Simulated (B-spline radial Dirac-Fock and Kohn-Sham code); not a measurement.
# Core and valence levels of Ho³⁺

System: Ho³⁺, configuration 1s2 2s2 2p6 3s2 3p6 3d10 4s2 4p6 4d10 4f10 5s2 5p6, inside a Watson sphere of charge -3 and radius 2 Å (a model of the Madelung potential; inside it an electron's potential energy is raised by 21.6 eV); nuclear rms radius 5.2022 fm (A = 165).

Input file task.json (cfg lists n, l and occupation; rrms is the nuclear radius in fm):

```json
{"items": [{
  "Z": 67,
  "q": 3,
  "cfg": [[1, 0, 2], [2, 0, 2], [2, 1, 6], [3, 0, 2], [3, 1, 6], [3, 2, 10], [4, 0, 2], [4, 1, 6], [4, 2, 10], [4, 3, 10], [5, 0, 2], [5, 1, 6]],
  "A": 165,
  "rrms": 5.2022,
  "watson": [-3, 2.0],
  "do": ["binding"]
}]}
```

Launch: `python xray_run.py task.json out`

Level of theory: multi-electron Dirac-Fock with separately optimised hole states, Breit and Lamb-shift corrections added in first order; a radial B-spline solver. No correlation. Energies are counted from the vacuum level.

All terms are in eV, carry their sign (relaxation lowers the binding energy) and add up to the binding energy; ⟨r⟩ is the mean radius of the orbital in the initial state.

| subshell | −ε (Koopmans) | relaxation | Gaunt | retardation | self-energy | vacuum polarisation | binding energy | ⟨r⟩ (bohr) |
| --- | --- | --- | --- | --- | --- | --- | --- | --- |
| K | 55962.6 | -80.61 | -181.11 | 15.99 | -103.46 | 17.68 | 55631.0 | 0.021 |
| L1 | 9493.7 | -46.88 | -18.91 | 1.28 | -14.20 | 2.26 | 9417.3 | 0.087 |
| L2 | 9014.5 | -51.02 | -32.86 | 3.60 | 0.28 | 0.04 | 8934.5 | 0.073 |
| L3 | 8155.4 | -48.65 | -23.03 | 4.67 | -0.86 | -0.09 | 8087.5 | 0.080 |
| M1 | 2183.8 | -25.47 | -3.22 | 0.18 | -3.18 | 0.49 | 2152.6 | 0.229 |
| M2 | 1974.3 | -26.28 | -5.83 | 0.57 | 0.01 | 0.01 | 1942.8 | 0.219 |
| M3 | 1791.6 | -25.13 | -3.85 | 0.83 | -0.21 | -0.02 | 1763.2 | 0.232 |
| M4 | 1437.4 | -27.39 | -2.34 | 0.19 | 0.25 | -0.03 | 1408.1 | 0.205 |
| M5 | 1397.9 | -26.96 | -1.51 | 0.20 | 0.13 | -0.02 | 1369.8 | 0.209 |
| N1 | 466.9 | -10.01 | -0.64 | 0.04 | -0.74 | 0.11 | 455.7 | 0.519 |
| N2 | 382.1 | -9.72 | -1.16 | 0.12 | 0.01 | 0.00 | 371.4 | 0.529 |
| N3 | 340.7 | -8.91 | -0.70 | 0.17 | -0.04 | -0.01 | 331.2 | 0.558 |
| N4 | 200.1 | -8.29 | -0.28 | 0.02 | 0.06 | -0.01 | 191.6 | 0.590 |
| N5 | 192.4 | -8.01 | -0.12 | 0.03 | 0.03 | -0.01 | 184.3 | 0.601 |
| N6,7 | 25.02 | -5.80 | 0.14 | -0.03 | 0.03 | 0.00 | 19.37 | 0.769 |
| O1 | 69.95 | -1.21 | -0.09 | 0.00 | -0.12 | 0.02 | 68.56 | 1.274 |
| O2 | 43.55 | -1.02 | -0.14 | 0.01 | 0.01 | 0.00 | 42.41 | 1.408 |
| O3 | 37.74 | -0.84 | -0.07 | 0.02 | 0.00 | 0.00 | 36.85 | 1.496 |

For the deepest level, K (1s), the Breit terms make up -0.297 % of the binding energy, QED -0.154 % and orbital relaxation -0.145 %.

Spin-orbit splittings: 2p 847.1 eV, 3p 179.6 eV, 3d 38.28 eV, 4p 40.17 eV, 4d 7.26 eV, 5p 5.57 eV.

Values without a named source are computed, but for edge energies of neutral atoms, which are taken from tables.
